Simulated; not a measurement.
`FB[CH2][GeH3]` and `OCCBF` differ in one atom or group.

PBE0-D4/def2-TZVP geometries, multiplicity 1. Each molecule was computed in one conformer, which needn't be the lowest.

Scalar relativity is left out up to krypton.

| property | `FB[CH2][GeH3]` |
| --- | --- |
| HOMO energy (PBE/def2-TZVPP) / eV | -7.31 |
| HOMO–LUMO gap (ωB97M-V/def2-TZVPP) / eV | 12.18 |
| size of the dipole moment (PBE/def2-TZVPP) / D | 1.40 |
| HOMO–LUMO gap (PBE/def2-TZVPP) / eV | 5.65 |
| HOMO–LUMO gap (B3LYP/def2-TZVPP) / eV | 7.58 |
| HOMO energy (PBE0/def2-TZVPP) / eV | -8.73 |

(1) What does the change do to each property? (Estimate.)

## Answers

(1) The calculation gave: 
```tsv
property	`OCCBF`	shift
HOMO energy (PBE/def2-TZVPP) / eV	-6.25	1.06
HOMO–LUMO gap (ωB97M-V/def2-TZVPP) / eV	11.62	-0.56
size of the dipole moment (PBE/def2-TZVPP) / D	1.52	0.12
HOMO–LUMO gap (PBE/def2-TZVPP) / eV	4.52	-1.13
HOMO–LUMO gap (B3LYP/def2-TZVPP) / eV	6.71	-0.87
HOMO energy (PBE0/def2-TZVPP) / eV	-7.91	0.82
```

Dipoles are sizes alone; their direction can turn.

B3LYP here is the variant with VWN-RPA as its local correlation; programs differ in this.

Positive LUMOs are unbound, so they and the gaps depend on the basis.

Wall times of runs on species here (10 to 11 atoms): PBE0-D4/def2-TZVPP single point (2 runs), 1.9 to 3.7 s each; B97M-V/def2-TZVPP single point, 8.5 s; PBE0-D4/def2-TZVP relaxation (2 runs), 25 to 51 s each; PBE0-D4/def2-TZVP vibrational analysis, 2.4 min. They ran on 4 threads of Intel Xeon Platinum 8259CL or virtual AMD Turin. The hosts were shared with other jobs. The program was a development build.
